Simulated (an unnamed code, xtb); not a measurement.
Two isomers of C4H5N3O

We compare a, `NC(=O)C1=NCC=N1`, a singlet, with b, `OCc1ncncn1`, a singlet. Both are isolated molecules in the gas phase, relaxed with r2SCAN-D4/def2-SVP; the shapes shown needn't be the lowest conformers.

a (Å):

```
atom    x (Å)    y (Å)    z (Å)
   C  -1.0780   2.4044   0.2503
   C  -0.9733   0.9506  -0.1436
   C  -0.2075  -1.0205  -0.6085
   C  -1.6978  -0.9559  -0.7496
   N   0.1337   2.9547   0.5187
   N   0.1532   0.3160  -0.1994
   N  -2.1428   0.2222  -0.4702
   O  -2.1428   2.9890   0.3109
   H   0.1778   3.9259   0.7996
   H   0.9716   2.3886   0.4491
   H   0.1232  -1.7686   0.1378
   H   0.3032  -1.3002  -1.5502
   H  -2.3592  -1.7777  -1.0482
```

b (Å):

```xyz
13

C    -0.9615    1.4807    1.4730
C    -0.6609    0.7384    0.2025
C     0.1298   -1.0524   -0.8977
C    -0.7098    0.6773   -2.0530
N    -0.0977   -0.4739    0.2788
N    -0.1525   -0.5305   -2.0981
N    -0.9869    1.3587   -0.9380
O    -1.5389    2.7241    1.2508
H    -1.6139    2.8072    0.2822
H    -0.0082    1.5584    2.0375
H    -1.6114    0.8219    2.0875
H     0.5913   -2.0490   -0.8847
H    -0.9634    1.1548   -3.0091
```

Quicker runs give these differences E(b) − E(a): GFN2-xTB −0.441 eV; HF/STO-3G −0.578 eV (at GFN2-xTB geometries); r2SCAN-D4/def2-SVP//GFN2-xTB +0.099 eV.

Question: Estimate E(b) − E(a) at the level CCSD(T)/def2-SVP + ΔMP2/def2-TZVPP.

Answer: Too close to call at this level: CCSD(T)/def2-SVP + ΔMP2/def2-TZVPP gives E(b) − E(a) = −0.001 eV.

The same difference at several levels:

```tsv
level	geometry	E(b) − E(a) (eV)	departure from the last row (eV)	job, with rough time for the two
GFN2-xTB	GFN2-xTB	−0.441	−0.440	optimisation
HF/STO-3G	GFN2-xTB	−0.578	−0.577	single point, 0.4 s
r2SCAN-D4/def2-SVP//GFN2-xTB	GFN2-xTB	+0.099	+0.100	single point, 3.8 s
r2SCAN-D4/def2-SVP	r2SCAN-D4/def2-SVP	+0.111	+0.111	optimisation, 26 s
HF/def2-SVP	r2SCAN-D4/def2-SVP	−0.159	−0.158	part of the CCSD(T) run
MP2/def2-SVP	r2SCAN-D4/def2-SVP	+0.111	+0.112	part of the CCSD(T) run
CCSD(T)/def2-SVP	r2SCAN-D4/def2-SVP	+0.082	+0.083	single point
CCSD(T)/def2-SVP + ΔMP2/def2-TZVPP	r2SCAN-D4/def2-SVP	−0.001		single point, 80 s
```

As drawn, b has 1 C–O, 6 C∷N, 1 O–H, 1 C–H in place of 3 C–N, 1 C=O, 1 C–C, 2 C=N, 2 N–H (∷ is an aromatic bond). Structure a has a 5-membered ring, b a 6-membered ring (with an aromatic ring).

The largest departure from CCSD(T)/def2-SVP + ΔMP2/def2-TZVPP is that of HF/STO-3G, 0.577 eV. The last row adds to CCSD(T) the change of the MP2 difference between the two basis sets, here −0.083 eV.

With thermal terms from frequencies at re-optimised GFN2-xTB minima (ideal gas, soft modes damped towards free rotors, one conformer each, 298.15 K, 1 atm): the zero-point term adds +0.001 eV; ΔH is −0.002 and ΔG −0.003 eV.

The correlated steps freeze 8 core orbitals. Programs: unnamed code, xtb 6.7.1; the last row on 4 threads of Arm Neoverse V1 on a shared host.

Wall times with 13 atoms in the input: unnamed code (10 runs), 0.2 to 32 s each. They ran on 4 threads of Arm Neoverse V1. The machines were shared, so the times are rough. The unnamed code was a development build.
